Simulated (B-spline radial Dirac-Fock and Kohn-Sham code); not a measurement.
# L-shell conversion coefficients of Rg against transition energy

Method: a Dirac-Hartree-Slater potential of the neutral atom with a Latter tail (no hole, which puts coefficients of high multipoles low close above an edge), finite nucleus with surface currents. Computed with a radial B-spline solver. Subshells within 1 keV of threshold and pair formation are left out.

```
energy (keV)        E4        E5       M1      M2        M4        M5
        39.2  1.33e+06  7.01e+06      419   21800  5.67e+07  8.69e+08
          50    442000  3.23e+06      204    7070  9.51e+06  1.49e+08
        62.1    142000  1.18e+06      108    2640  1.99e+06  2.94e+07
        84.3     26000    219000     44.1     681    230000  2.93e+06
         100      9850     79600     26.8     326     71200    813000
         111      5430     42400     19.8     209     35200    374000
         142      1330      9420     9.71    75.3      6960     61600
         200       196      1160     3.64    19.4       821      5500
         220       116       655     2.77    13.4       465      2870
         235      81.4       442     2.30    10.5       316      1850
         291      26.2       126     1.25    4.78      94.5       461
         318      16.6      75.6    0.976    3.48      58.4       264
         500      1.82      6.42    0.274   0.750      6.06      19.0
         516      1.57      5.46    0.251   0.677      5.24      16.1
        1000     0.103     0.253   0.0396  0.0910     0.339     0.683
        1300    0.0414    0.0903   0.0189  0.0436     0.134     0.239
        1600    0.0214    0.0429   0.0105  0.0248    0.0679     0.112
        1770    0.0158    0.0306  0.00781  0.0189    0.0495    0.0789
        1780    0.0156    0.0300  0.00769  0.0186    0.0487    0.0774
        2000    0.0111    0.0206  0.00548  0.0137    0.0342    0.0525
```

Problem. How fast do they fall between 1770 and 2000 keV?

Solution. As powers of the energy: E4 E^-2.88, E5 E^-3.22, M1 E^-2.91, M2 E^-2.65, M4 E^-3.03, M5 E^-3.33.
